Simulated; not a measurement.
Results of a calculation; reference values are marked as such.
Question: Coulomb parameter of the 4f shell of the praseodymium ion Pr3+ in the model configuration [Xe] 4f1 6s1, as a second difference U = [E(n + 1) + E(n - 1) - 2 E(n)] / (1)^2 with all orbitals relaxed. "Bare": the charge of the atom changes with n. "Screened": the 6s shell takes up the change at fixed total charge, which measures U(4f,4f) + U(6s,6s) - 2 U(4f,6s). Code: a radial shooting solver on a logarithmic mesh with Libxc functionals. Model: scalar-relativistic Kohn-Sham, LDA (Slater exchange, Perdew-Wang correlation), spin-unpolarised, spherical densities, finite nucleus; Fermi nuclear charge, rms radius 4.8919 fm. Estimate both.

Answer: U(bare) = 19.048 eV, U(screened by 6s) = 8.110 eV, against the Slater integral F0(4f,4f) = 26.797 eV with frozen orbitals.

Cost: 5 timed runs behind this needed 0.11 to 0.13 s of wall time each (median 0.12 s), on one thread (processor not recorded).
